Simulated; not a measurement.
## Nudged elastic band run: C3H9B

input.yaml

```yaml
crystal:
  periodic: [false, false, false]
  atoms:
    - { symbol: B, position_ang: [-0.004996, -0.010047, 0.002248] }
    - { symbol: C, position_ang: [1.298668, 0.573883, 0.682438] }
    - { symbol: C, position_ang: [-1.345362, -0.121023, 0.834294] }
    - { symbol: H, position_ang: [-1.23888, 0.01639, 1.924173] }
    - { symbol: C, position_ang: [0.038736, -0.46538, -1.512792] }
    - { symbol: H, position_ang: [1.705362, -0.217488, 1.347298] }
    - { symbol: H, position_ang: [2.109866, 0.859635, -0.009133] }
    - { symbol: H, position_ang: [1.083402, 1.424966, 1.354907] }
    - { symbol: H, position_ang: [-2.023217, 0.682159, 0.474066] }
    - { symbol: H, position_ang: [-1.892644, -1.061822, 0.639573] }
    - { symbol: H, position_ang: [0.256229, 0.414636, -2.151314] }
    - { symbol: H, position_ang: [-0.877591, -0.944342, -1.897246] }
    - { symbol: H, position_ang: [0.890429, -1.151566, -1.688511] }
basis:
  gaussian: { orbitals: "6-31G*" }
hamiltonian:
  xc: pbe
neb:
  order_check: false
  images: 5
  f_tol: 0.05
  max_iterations: 60
  spring: 20.0
  final_atoms:
    - { symbol: B, position_ang: [-1.22831957, -0.40252295, -0.78552725] }
    - { symbol: C, position_ang: [1.74175778, 0.75311369, 1.56691494] }
    - { symbol: C, position_ang: [-2.13356015, -0.13891637, 0.24421466] }
    - { symbol: H, position_ang: [0.73763032, 0.35948718, 1.34182624] }
    - { symbol: C, position_ang: [-0.25198051, -0.71594358, -1.9297341] }
    - { symbol: H, position_ang: [2.45048662, -0.08114305, 1.68324782] }
    - { symbol: H, position_ang: [2.07727502, 1.40555184, 0.74585683] }
    - { symbol: H, position_ang: [1.70867443, 1.33455283, 2.50088872] }
    - { symbol: H, position_ang: [-2.30448909, 0.87211641, 0.63270406] }
    - { symbol: H, position_ang: [-2.73160434, -0.92064529, 0.72679069] }
    - { symbol: H, position_ang: [-0.37411736, -0.01644731, -2.77649632] }
    - { symbol: H, position_ang: [-0.50046793, -1.72050903, -2.3254145] }
    - { symbol: H, position_ang: [0.80871679, -0.72869336, -1.62527078] }
  initial_path:
    images:
      - { positions_ang: [[-0.004996, -0.010047, 0.002248], [1.298668, 0.573883, 0.682438], [-1.345362, -0.121023, 0.834294], [-1.23888, 0.01639, 1.924173], [0.038736, -0.46538, -1.512792], [1.705362, -0.217488, 1.347298], [2.109866, 0.859635, -0.009133], [1.083402, 1.424966, 1.354907], [-2.023217, 0.682159, 0.474066], [-1.892644, -1.061822, 0.639573], [0.256229, 0.414636, -2.151314], [-0.877591, -0.944342, -1.897246], [0.890429, -1.151566, -1.688511]] }
      - { positions_ang: [[-0.10774758, 0.0277242, -0.07741248], [1.22173724, 0.59669671, 0.74568699], [-1.38040434, -0.07712063, 0.77806385], [-0.85653406, -0.03913059, 1.60902936], [0.04862562, -0.51500053, -1.53944657], [1.69999648, -0.20290287, 1.31127206], [1.9767861, 0.98567902, 0.0685062], [0.97977639, 1.37846352, 1.46859319], [-1.89044835, 0.6588851, 0.83168063], [-2.0424502, -0.89505071, 0.5686024], [0.32246721, 0.3050958, -2.21146982], [-0.84699846, -1.00094065, -1.94650725], [0.87519596, -1.22239736, -1.60659756]] }
      - { positions_ang: [[-0.21049917, 0.0654954, -0.15707296], [1.14480648, 0.61951041, 0.80893597], [-1.41544668, -0.03321825, 0.7218337], [-0.47418811, -0.09465117, 1.29388572], [0.05851524, -0.56462105, -1.56610115], [1.69463096, -0.18831773, 1.27524612], [1.84370619, 1.11172304, 0.14614541], [0.87615078, 1.33196103, 1.58227938], [-1.7576797, 0.6356112, 1.18929526], [-2.19225641, -0.72827943, 0.49763181], [0.38870543, 0.19555559, -2.27162564], [-0.81640593, -1.05753931, -1.9957685], [0.85996292, -1.29322872, -1.52468413]] }
      - { positions_ang: [[-0.31325075, 0.1032666, -0.23673343], [1.06787571, 0.64232412, 0.87218496], [-1.45048902, 0.01068412, 0.66560354], [-0.09184217, -0.15017176, 0.97874207], [0.06840485, -0.61424158, -1.59275572], [1.68926544, -0.1737326, 1.23922019], [1.71062629, 1.23776706, 0.22378461], [0.77252518, 1.28545855, 1.69596558], [-1.62491105, 0.61233729, 1.54690989], [-2.34206261, -0.56150814, 0.42666121], [0.45494364, 0.08601539, -2.33178146], [-0.78581339, -1.11413796, -2.04502975], [0.84472989, -1.36406008, -1.44277069]] }
      - { positions_ang: [[-0.61827369, -0.06532992, -0.41966471], [1.29250307, 0.67925398, 1.10376162], [-1.6781794, -0.03918271, 0.52514058], [0.18464866, 0.01971456, 1.09977013], [-0.03839027, -0.64814225, -1.70508185], [1.94300583, -0.14286942, 1.3872294], [1.83284253, 1.29369532, 0.39780868], [1.08457493, 1.30182331, 1.96427329], [-1.85143706, 0.69893033, 1.24217461], [-2.47190985, -0.68122052, 0.52670437], [0.17858997, 0.05186115, -2.48001975], [-0.69069824, -1.31626165, -2.13849133], [0.83272552, -1.15227118, -1.50360405]] }
      - { positions_ang: [[-0.92329663, -0.23392644, -0.60259598], [1.51713042, 0.71618384, 1.33533828], [-1.90586977, -0.08904954, 0.38467762], [0.46113949, 0.18960087, 1.22079819], [-0.14518539, -0.68204292, -1.81740797], [2.19674622, -0.11200624, 1.53523861], [1.95505878, 1.34962358, 0.57183275], [1.39662468, 1.31818807, 2.23258101], [-2.07796308, 0.78552337, 0.93743933], [-2.6017571, -0.80093291, 0.62674753], [-0.09776369, 0.01770692, -2.62825803], [-0.59558309, -1.51838534, -2.23195292], [0.82072116, -0.94048227, -1.56443741]] }
      - { positions_ang: [[-1.22831957, -0.40252295, -0.78552725], [1.74175778, 0.75311369, 1.56691494], [-2.13356015, -0.13891637, 0.24421466], [0.73763032, 0.35948718, 1.34182624], [-0.25198051, -0.71594358, -1.9297341], [2.45048662, -0.08114305, 1.68324782], [2.07727502, 1.40555184, 0.74585683], [1.70867443, 1.33455283, 2.50088872], [-2.30448909, 0.87211641, 0.63270406], [-2.73160434, -0.92064529, 0.72679069], [-0.37411736, -0.01644731, -2.77649632], [-0.50046793, -1.72050903, -2.3254145], [0.80871679, -0.72869336, -1.62527078]] }
```

Run as:

```bash
$ dft run input.yaml --threads 2 --pin off --max-ram 3072MiB --backend cpu --events-out ev --progress --plain --runs-dir out
```

Output, in part (warnings, iteration lines, the closing report on the highest movable image, with atoms numbered from 0):

```
NEB end point (image 0): max|allowed force component| = 8.166e-3 eV/Å (the criterion of neb.relax_end_points is 1.000e-2)
NEB end point (image 6): max|allowed force component| = 1.747e-2 eV/Å (the criterion of neb.relax_end_points is 1.000e-2)
NEB iter   1: max|band force component| = 1.070e1 eV/Å  barrier→ = 3.6692 eV  barrier← = 1.7129 eV  Δτ_max = 0.1976 Å  (188 SCF iters)
NEB iter   2: max|band force component| = 1.857e0 eV/Å  barrier→ = 3.2499 eV  barrier← = 1.2935 eV  Δτ_max = 0.2000 Å  (141 SCF iters)
NEB iter   3: max|band force component| = 8.623e-1 eV/Å  barrier→ = 3.0055 eV  barrier← = 1.0491 eV  Δτ_max = 0.2000 Å  (136 SCF iters)
NEB iter   4: max|band force component| = 5.905e-1 eV/Å  barrier→ = 2.7455 eV  barrier← = 0.7892 eV  Δτ_max = 0.2000 Å  (134 SCF iters)
NEB iter   5: max|band force component| = 5.342e0 eV/Å  barrier→ = 3.9245 eV  barrier← = 1.9682 eV  Δτ_max = 0.1028 Å  (143 SCF iters)
NEB iter   6: max|band force component| = 1.068e0 eV/Å  barrier→ = 2.6207 eV  barrier← = 0.6644 eV  Δτ_max = 0.1586 Å  (136 SCF iters)
NEB iter   7: max|band force component| = 6.375e-1 eV/Å  barrier→ = 2.7124 eV  barrier← = 0.7561 eV  CI = image 3  Δτ_max = 0.1114 Å  (136 SCF iters)
NEB iter   8: max|band force component| = 3.541e-1 eV/Å  barrier→ = 2.6547 eV  barrier← = 0.6984 eV  CI = image 3  Δτ_max = 0.1887 Å  (139 SCF iters)
NEB iter   9: max|band force component| = 1.178e0 eV/Å  barrier→ = 2.6769 eV  barrier← = 0.7206 eV  CI = image 3  Δτ_max = 0.1054 Å  (141 SCF iters)
NEB iter  10: max|band force component| = 2.686e-1 eV/Å  barrier→ = 2.6762 eV  barrier← = 0.7199 eV  CI = image 3  Δτ_max = 0.1958 Å  (140 SCF iters)
NEB iter  11: max|band force component| = 8.863e-1 eV/Å  barrier→ = 2.6635 eV  barrier← = 0.7072 eV  CI = image 3  Δτ_max = 0.1026 Å  (143 SCF iters)
NEB iter  12: max|band force component| = 4.958e-1 eV/Å  barrier→ = 2.6623 eV  barrier← = 0.7059 eV  CI = image 3  Δτ_max = 0.1015 Å  (139 SCF iters)
NEB iter  13: max|band force component| = 9.913e-2 eV/Å  barrier→ = 2.6590 eV  barrier← = 0.7027 eV  CI = image 3  Δτ_max = 0.1916 Å  (137 SCF iters)
NEB iter  14: max|band force component| = 1.092e0 eV/Å  barrier→ = 2.6570 eV  barrier← = 0.7007 eV  CI = image 3  Δτ_max = 0.1025 Å  (143 SCF iters)
NEB iter  15: max|band force component| = 4.074e-1 eV/Å  barrier→ = 2.6549 eV  barrier← = 0.6986 eV  CI = image 3  Δτ_max = 0.0820 Å  (138 SCF iters)
NEB iter  16: max|band force component| = 1.005e-1 eV/Å  barrier→ = 2.6543 eV  barrier← = 0.6980 eV  CI = image 3  Δτ_max = 0.1979 Å  (138 SCF iters)
NEB iter  17: max|band force component| = 7.421e-1 eV/Å  barrier→ = 2.6542 eV  barrier← = 0.6978 eV  CI = image 3  Δτ_max = 0.1007 Å  (140 SCF iters)
NEB iter  18: max|band force component| = 1.882e-1 eV/Å  barrier→ = 2.6543 eV  barrier← = 0.6979 eV  CI = image 3  Δτ_max = 0.0737 Å  (138 SCF iters)
NEB iter  19: max|band force component| = 6.751e-2 eV/Å  barrier→ = 2.6541 eV  barrier← = 0.6977 eV  CI = image 3  Δτ_max = 0.0538 Å  (139 SCF iters)
NEB iter  20: max|band force component| = 1.222e-1 eV/Å  barrier→ = 2.6541 eV  barrier← = 0.6977 eV  CI = image 3  Δτ_max = 0.0269 Å  (134 SCF iters)
NEB iter  21: max|band force component| = 1.144e-1 eV/Å  barrier→ = 2.6540 eV  barrier← = 0.6977 eV  CI = image 3  Δτ_max = 0.0269 Å  (130 SCF iters)
NEB iter  22: max|band force component| = 4.325e-2 eV/Å  barrier→ = 2.6540 eV  barrier← = 0.6977 eV  CI = image 3  Δτ_max = 0.0000 Å  (271 SCF iters)
Total energy: -3925.82400726 eV, -144.2713712475 hartree
Atom 0 at    -0.327957    -0.017013    -0.098278 Å, force     0.001155    -0.001929    -0.001834 eV/Å
Atom 1 at     1.073489     0.631529     0.835732 Å, force     0.002973     0.000864     0.000851 eV/Å
Atom 2 at    -1.600262     0.095954     0.598675 Å, force    -0.000065     0.002695    -0.000521 eV/Å
Atom 3 at     0.119578    -0.342369     1.071782 Å, force    -0.003857     0.000990     0.001194 eV/Å
Atom 4 at     0.126534    -0.661421    -1.471491 Å, force    -0.001319    -0.000927    -0.000930 eV/Å
Atom 5 at     1.968812    -0.008352     0.880959 Å, force    -0.000344    -0.000188    -0.000815 eV/Å
Atom 6 at     1.267472     1.419542     0.087995 Å, force    -0.000520     0.000340     0.000690 eV/Å
Atom 7 at     0.901823     1.126970     1.805277 Å, force     0.000231    -0.000561    -0.000379 eV/Å
Atom 8 at    -1.716011     0.528214     1.601568 Å, force     0.000226    -0.000628     0.000358 eV/Å
Atom 9 at    -2.540284    -0.297420     0.185661 Å, force     0.000611    -0.001794     0.000588 eV/Å
Atom 10 at     0.580262     0.086442    -2.150161 Å, force     0.000190     0.000150     0.000113 eV/Å
Atom 11 at    -0.733574    -1.101529    -2.004773 Å, force     0.000315     0.000502     0.000473 eV/Å
Atom 12 at     0.880121    -1.460547    -1.342944 Å, force     0.000404     0.000486     0.000211 eV/Å
Dipole moment:     0.306971     0.067879     0.179776 e Å
```

The run converged. Neighbouring images differ by up to 2.6 eV, so the band resolves the path poorly. Another band between the same ends (5 images) ends at a top of the same energy, where a vibrational analysis finds 1 clearly imaginary mode. The orbitals stay closed-shell, which can raise the energy where a bond breaks towards radicals; this wasn't checked here.

Final band (atoms are numbered from 1 in the order of the input):

| image | path coordinate (Å) | energy (eV) | B1–C2 (Å) | C3–H4 (Å) | C2–H4 (Å) |
| --- | --- | --- | --- | --- | --- |
| 0 | 0.00 | 0.00 | 1.58 | 1.10 | 2.88 |
| 1 | 1.86 | 0.00 | 1.58 | 1.11 | 3.01 |
| 2 | 3.73 | 0.02 | 1.59 | 1.11 | 3.14 |
| 3 | 5.59 | 2.65 | 1.80 | 1.84 | 1.38 |
| 4 | 7.00 | 2.04 | 2.92 | 2.59 | 1.10 |
| 5 | 8.40 | 1.97 | 3.62 | 3.05 | 1.10 |
| 6 | 9.80 | 1.96 | 3.96 | 3.11 | 1.10 |

Time of the run: 2.4 min on 2 threads of Arm Neoverse V1, with other jobs on the host, peak memory 0.12 GiB.
